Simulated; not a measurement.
Re+, 74 electrons, occupied as [Xe] 4f14 5d5 6s1. Calculated with a radial shooting solver on a logarithmic mesh with Libxc functionals: Dirac Kohn-Sham, revPBE, spin-unpolarised, spherical densities, point nucleus; open shells fill j = l - 1/2 first.

Spin-orbit splittings of the eigenvalues, e(l+1/2) - e(l-1/2), with zeta = 2 splitting/(2l+1) and mean radii in bohr:

| shell | occ. | splitting (eV) | zeta (eV) | <r> j=l-1/2 | <r> j=l+1/2 |
|---|---|---|---|---|---|
| 2p | 6 | 1440 | 959.9 | 0.06246 | 0.07054 |
| 3p | 6 | 312.7 | 208.5 | 0.1870 | 0.2019 |
| 3d | 10 | 67.86 | 27.14 | 0.1765 | 0.1811 |
| 4p | 6 | 72.93 | 48.62 | 0.4450 | 0.4784 |
| 4d | 10 | 13.47 | 5.389 | 0.4934 | 0.5048 |
| 4f | 14 | 2.510 | 0.7173 | 0.5764 | 0.5852 |
| 5p | 6 | 10.92 | 7.281 | 1.139 | 1.241 |
| 5d | 5 | 0.9173 | 0.3669 | 1.821 | 1.892 |

The calculation behind this took 0.25 s of wall time on one thread (processor not recorded).
